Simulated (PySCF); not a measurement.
**From computed data to an observable: oscillator strength and radiative lifetime**

C5H6O2, SMILES O1C=C(C1)CC=O.

The structure is a stationary point at PBE0-D3(BJ)/def2-SVP. The structure was generated by enumeration, and PubChem lists no compound with its InChIKey, so it may never have been made. One conformer was computed; it need not be the lowest.

TDDFT-B3LYP/def2-SVPD in PySCF 2.14.0 puts the first singlet state with f over 0.02 at 4.78 eV (vertical), with the transition dipole (0.532, 0.088, -0.095) in atomic units.

**Question.** Find the oscillator strength, the wavelength and the radiative lifetime that this transition would have in vacuum if emission retraced absorption.

**Answer.** 
|μ|² = 0.2998 au, so |μ| = 1.39 D. ΔE = 4.78/27.211 = 0.1757 hartree. f = (2/3) ΔE |μ|² = 0.035 (the program prints 0.035).
λ = 1239.84/4.78 = 259 nm; ν = 38553 cm⁻¹.
Einstein's coefficient A = 0.6670 ν² f s⁻¹ (ν in cm⁻¹) = 3.5e7 s⁻¹, so τ = 1/A = 29 ns. This state is S2; the lower singlet has f = 0.019. The figure is the radiative limit of this one transition; relaxation, internal conversion, crossing to triplets and a medium change what is measured.
